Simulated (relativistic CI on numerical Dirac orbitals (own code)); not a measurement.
**Forbidden lines of Rg⁷⁺**

Method of calculation: Dirac-Coulomb-Breit CI, orbitals from a KLI potential per configuration, QED by a radiative potential, unscaled Slater integrals (own radial code, finite nucleus).

CI space (outside the closed core [Xe] 4f14 5d10 5f14 6s2): 6p6 6d4, 6p6 6d3 7s, 6p6 6d3 6f, 6p6 6d2 7s 7p, 6p6 6d3 7p, 6p5 6d5, 6p6 6d2 6f 7s, 6p6 6d3 6g, 6p6 6d3 7d, 6p6 6d3 8s, 6p6 6d3 8p, 6p6 6d2 7s2, 6p6 6d 6f 7s2, 6p6 6d 7s2 7p, 6p6 6d 6g 7s2, 6p6 6d 7s2 7d, 6p6 6d2 7p2, 6p6 6d 7s 7p2, 6p6 6d 6f 7p2, 6p6 6d 7p3, 6p6 6d 6g 7p2, 6p6 6d 7p2 7d. Double excitations out of closed p, d and f shells are left out; levels of such configurations are missing from the list, as are those of other unlisted configurations, and high levels can miss mixing partners.

| λ vac (Å) | Lower | Upper | Type | A (s⁻¹) | gf | Branching (%) |
| --- | --- | --- | --- | --- | --- | --- |
| 1073.4 | 6p6 6d4 3P_0 [1] | 6p6 6d4 3P_2 [21] | E2 | 1.84e+02 | 1.59e-07 | 47.4 |
| 2098.9 | 6p6 6d4 5D_2 [3] | 6p6 6d4 3F_2 [16] | M1 | 1.46e+02 | 4.81e-07 | 19.3 |
| 2188.1 | 6p6 6d4 5D_3 [5] | 6p6 6d4 3F_4 [17] | M1 | 1.53e+02 | 9.89e-07 | 25.4 |
| 2336.3 | 6p6 6d4 5D_3 [5] | 6p6 6d4 3F_2 [16] | M1 | 5.28e+02 | 2.16e-06 | 70.0 |
| 2563.6 | 6p6 6d4 5D_0 [6] | 6p6 6d4 3D_1 [19] | M1 | 2.98e+02 | 8.81e-07 | 30.1 |
| 2696.3 | 6p6 6d4 3H_4 [8] | 6p6 6d4 3F_4 [20] | M1 | 3.31e+02 | 3.24e-06 | 54.8 |
| 2837.1 | 6p6 6d4 3F_4 [4] | 6p6 6d4 3F_3 [14] | M1 | 2.29e+02 | 1.93e-06 | 79.9 |
| 2854.6 | 6p6 6d4 3G_3 [9] | 6p6 6d4 3F_4 [20] | M1 | 1.86e+02 | 2.05e-06 | 30.9 |
| 2924.9 | 6p6 6d4 5D_1 [2] | 6p6 6d4 3F_2 [7] | M1 | 4.84e+02 | 3.10e-06 | 78.0 |
| 3017.8 | 6p6 6d4 3F_2 [7] | 6p6 6d4 3F_3 [18] | M1 | 5.61e+02 | 5.36e-06 | 51.1 |
| 3226.4 | 6p6 6d4 5D_1 [2] | 6p6 6d4 5D_0 [6] | M1 | 1.11e+03 | 1.73e-06 | 100.0 |
| 3264.8 | 6p6 6d4 3G_3 [9] | 6p6 6d4 3F_3 [18] | M1 | 4.04e+02 | 4.52e-06 | 36.8 |
| 3360.3 | 6p6 6d4 5D_2 [3] | 6p6 6d4 3P_1 [10] | M1 | 4.20e+02 | 2.13e-06 | 95.4 |
| 3573.3 | 6p6 6d4 3F_4 [4] | 6p6 6d4 3H_5 [11] | M1 | 1.81e+02 | 3.81e-06 | 97.8 |
| 3700.7 | 6p6 6d4 3H_4 [8] | 6p6 6d4 3F_4 [17] | M1 | 3.65e+02 | 6.74e-06 | 60.6 |
| 3909.5 | 6p6 6d4 5D_2 [3] | 6p6 6d4 3G_3 [9] | M1 | 1.59e+02 | 2.55e-06 | 45.1 |
| 4334.3 | 6p6 6d4 5D_2 [3] | 6p6 6d4 3F_2 [7] | M1 | 1.31e+02 | 1.85e-06 | 21.2 |
| 4723.2 | 6p6 6d4 3P_0 [1] | 6p6 6d4 5D_1 [2] | M1 | 2.73e+02 | 2.74e-06 | 100.0 |
| 4822.4 | 6p6 6d4 5D_3 [5] | 6p6 6d4 3G_3 [9] | M1 | 1.91e+02 | 4.67e-06 | 54.2 |
| 4825.5 | 6p6 6d4 3F_4 [4] | 6p6 6d4 3H_4 [8] | M1 | 2.54e+02 | 7.97e-06 | 86.2 |

Terms are leading LS components. Brackets give the number of a level in order of energy, since labels repeat. The list gives strong lines, with weight on those to low levels, among the lowest 200 of 2490 levels, so that lines to higher ones, which can be the strongest, are missing. Levels whose partners in the same complex of configurations lie outside the list can be far off, and so can their lines. Rates are taken at the computed energies, electric ones in the length gauge.

At this charge configurations can still be misplaced by up to about 7 % of their energy. Terms inside the open d or f shell come out 10 to 20 % too wide with unscaled integrals. Levels and lines within the n = 5 or 6 shells can be off by up to 10 % or somewhat more, and those that change n by about 2 %, since core polarisation is missing.

LS names give the leading component of a level, which can be under half, so a name can repeat, a term be missing and a line seem to break the LS rules.

Cost: the run behind this took 3.6 s of wall time on one thread of Arm Neoverse V2. The host was shared, so the time is rough.
